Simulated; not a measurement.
`BN[SiH2]C` + dimethylamine → `C[SiH2]N(C)C` + `BN` at 600 K and 1 bar (ligand exchange at the Si–N bond).

Computed with an electronic-structure code on PBE0-D4/def2-TZVP structures; ΔE is electronic, products minus reactants. CCSD(T)/CBS is the MP2 limit (def2-TZVPP, def2-QZVPP) plus CCSD(T) − MP2 in def2-TZVPP, frozen cores. This one scheme is used for every species. One conformer a species, not always the lowest.

| species | CCSD(T)/CBS energy (Eh) | H − E (kJ/mol) | S (J/(mol·K)) |
| --- | --- | --- | --- |
| `BN[SiH2]C` | -411.50828 | 304.7 | 427.5 |
| `CNC` | -135.00321 | 284.6 | 333.5 |
| `C[SiH2]N(C)C` | -464.57799 | 433.4 | 482.5 |
| `BN` | -81.93499 | 155.9 | 270.2 |

H − E and S are ideal-gas, rigid-rotor, harmonic terms from PBE0-D4/def2-TZVP, for one conformer and one mirror image of each species. 1 Eh = 2625.50 kJ/mol, R = 8.31446 J/(mol·K).

Question: By hand: ΔE, ΔH, ΔS and ΔG.

Answer: ΔE = (-464.57799) + (-81.93499) − (-411.50828) − (-135.00321) = -0.00149 Eh = -3.9 kJ/mol. Δ(H − E) = 433.4 + 155.9 − 304.7 − 284.6 = 0.0, so ΔH = -3.9 kJ/mol. ΔS = 482.5 + 270.2 − 427.5 − 333.5 = -8.3 J/(mol·K). ΔG = -3.9 − 600 × (-8.3)/1000 = 1.1 kJ/mol.

Question: By hand: the equilibrium constant, and the temperature at which ΔG would vanish if ΔH and ΔS stayed fixed.

Answer: log₁₀ K = −ΔG/(RT ln 10) = -0.1. ΔG = 0 at ΔH/ΔS = 470 K, though so small a ΔH makes that figure unsure.

TΔS isn't small against ΔH here. The sign of ΔG lies within the doubt. A doubt of 5 kJ/mol in ΔE shifts log₁₀ K by 0.4 here. Other conformers and mirror images would add mixing entropy, several J/(mol·K) or more a flexible species. Modes under 60 cm⁻¹, often nearly free rotors, make the harmonic entropy too high. These are equilibria of isolated gas molecules and say nothing of rates. Largest T1 diagnostic: 0.012 (customary marks: 0.02 for closed shells, 0.045 for open ones).

Wall times of runs on species here (6 to 16 atoms): PBE0-D4/def2-TZVPP single point (4 runs), 0.65 to 5 s each on 2 threads, plus one NVIDIA H100 GPU for one of the runs; PBE0-D4/def2-TZVP vibrational analysis (4 runs), 9 s to 3.8 min each on 2 threads, plus one NVIDIA H100 GPU for one of the runs. The processor was AMD EPYC 7R13 (where recorded). Some hosts and some GPUs were shared, and the program was a development build.
